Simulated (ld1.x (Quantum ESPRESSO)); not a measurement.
## How hard is this phosphorus (P) PAW potential?

| Quantity | Value |
| --- | --- |
| Element | phosphorus (P) |
| Generator | ld1.x (Quantum ESPRESSO) 7.5 |
| Type | PAW |
| Functional | LDA (PZ) |
| Relativity | scalar-relativistic |
| Frozen core | [Ne] |
| Valence charge | 5 |
| Reference configuration | 3s2 3p3 |
| Partial waves | 3s (bound): rcut 1.30, rcutus 1.40 bohr; 3s channel at 4.35 Ry: rcut 1.30, rcutus 1.40 bohr; 3p (bound): rcut 1.50, rcutus 1.95 bohr; 3p channel at 0.25 Ry: rcut 1.50, rcutus 1.95 bohr |
| Local potential | all-electron potential smoothed inside 1.20 bohr (lloc = -1) |
| Core correction | a·sin(br)/r model core, default radius (ld1.x builds one for every PAW set, though the input has nlcc=.false.) |
| Augmentation charge | PSQ, inside the norm-conserving radii |

The pseudo-atom Hamiltonian at the reference potential is diagonalised in spherical Bessel functions j_l(qr) that vanish at 20 bohr, with q² up to the cutoff. All-electron valence levels (Ry): 3s -1.0305, 3p -0.4118.

How do the lowest levels (Ry) of each channel move with the cutoff, and are there ghosts?

```json
{"cutoff (Ry)": "8", "s #1": "-0.9829", "s #2": "-0.0227", "p #1": "-0.3947", "d #1": "0.0657", "d #2": "0.1448", "f #1": "0.1152", "Σ f·Δε (mRy)": "146.5"}
{"cutoff (Ry)": "12", "s #1": "-1.0144", "s #2": "-0.0251", "p #1": "-0.4085", "d #1": "0.0656", "d #2": "0.1437", "f #1": "0.1152", "Σ f·Δε (mRy)": "42.1"}
{"cutoff (Ry)": "15", "s #1": "-1.0232", "s #2": "-0.0258", "p #1": "-0.4110", "d #1": "0.0655", "d #2": "0.1434", "f #1": "0.1152", "Σ f·Δε (mRy)": "17.2"}
{"cutoff (Ry)": "21", "s #1": "-1.0300", "s #2": "-0.0265", "p #1": "-0.4117", "d #1": "0.0655", "d #2": "0.1430", "f #1": "0.1152", "Σ f·Δε (mRy)": "1.4"}
{"cutoff (Ry)": "25", "s #1": "-1.0302", "s #2": "-0.0265", "p #1": "-0.4118", "d #1": "0.0654", "d #2": "0.1429", "f #1": "0.1152", "Σ f·Δε (mRy)": "0.8"}
{"cutoff (Ry)": "35", "s #1": "-1.0303", "s #2": "-0.0265", "p #1": "-0.4118", "d #1": "0.0654", "d #2": "0.1428", "f #1": "0.1152", "Σ f·Δε (mRy)": "0.5"}
{"cutoff (Ry)": "400", "s #1": "-1.0306", "s #2": "-0.0265", "p #1": "-0.4118", "d #1": "0.0654", "d #2": "0.1427", "f #1": "0.1152", "Σ f·Δε (mRy)": "0.0"}
```

Result: no extra level below or beside the all-electron valence levels (s, p, d, f tested); 10 mRy is reached at 18 Ry and 1 mRy at 25 Ry.

The calculation behind this took 1.4 s of wall time on one thread (processor not recorded).
